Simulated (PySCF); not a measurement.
Isomers of C2H7BN2 and their computed core-level spectra.

Method used: delta-SCF UKS SCAN, pcX-2 on the ionised atom, pcseg-1 elsewhere, spin-free X2C in PySCF 2.14.0. Geometries: PBE0-D3(BJ)/def2-SVP; isolated species, one conformer each.

Line lists (1s up to Mg, 2p3/2 beyond; areas count atoms within a level, one atom standing for each set equivalent by bonding):
1. B 1s: 194.48 eV; C 1s: 292.77 (area 1), 293.14 (area 1) eV; N 1s: 403.39 (area 1), 406.16 (area 1) eV
2. B 1s: 195.41 eV; C 1s: 289.81 (area 1), 290.81 (area 1) eV; N 1s: 404.08 (area 1), 408.68 (area 1) eV
3. B 1s: 195.40 eV; C 1s: 289.68 (area 1), 289.97 (area 1) eV; N 1s: 404.55 eV
4. B 1s: 195.17 eV; C 1s: 291.52 eV; N 1s: 404.35 eV
5. B 1s: 195.23 eV; C 1s: 290.86 (area 1), 293.02 (area 1) eV; N 1s: 404.06 (area 1), 408.32 (area 1) eV

Structures:
A. `C=CB(N)N`
B. `B1NCCN1`
C. `C[B@@H-]([NH3+])C#N`
D. `C[NH2+][BH2-]C#N`
E. `CC#[N+][BH2-]N`

Which list belongs to which compound?

- 1 = E: another candidate has the same counts of sites, so positions decide. B 1s: 194.48 four-coordinate boron; C 1s: 292.77 triply bonded carbon, 293.14 methyl carbon; N 1s: 403.39 boron-bound nitrogen, 406.16 nitrogen bonded to B and C.
- 2 = C: another candidate has the same counts of sites, so positions decide. B 1s: 195.41 four-coordinate boron; C 1s: 289.81 sp3 carbon bound to boron, 290.81 cyano carbon; N 1s: 404.08 cyano nitrogen, 408.68 nitrogen bonded to B and 3 H.
- 3 = A: no other candidate has these counts of sites. B 1s: 195.40 three-coordinate boron; C 1s: 289.68 alkene CH carbon, 289.97 terminal =CH2 carbon; N 1s: 404.55 boron-bound nitrogen (×2).
- 4 = B: no other candidate has these counts of sites. B 1s: 195.17 three-coordinate boron; C 1s: 291.52 sp3 carbon bound to nitrogen (×2); N 1s: 404.35 boron-bound nitrogen (×2).
- 5 = D: another candidate has the same counts of sites, so positions decide. B 1s: 195.23 four-coordinate boron; C 1s: 290.86 cyano carbon, 293.02 N-methyl carbon; N 1s: 404.06 cyano nitrogen, 408.32 nitrogen bonded to B, C and 2 H.

2 of these hole states are spin-contaminated (⟨S²⟩ up to 0.94, against 0.75; counted from 0.85) and less certain.

Time and hardware: 5 timed runs behind this (inputs of 12 atoms) took 26 to 43 s of wall time each (median 36 s), on one thread (processor not recorded).
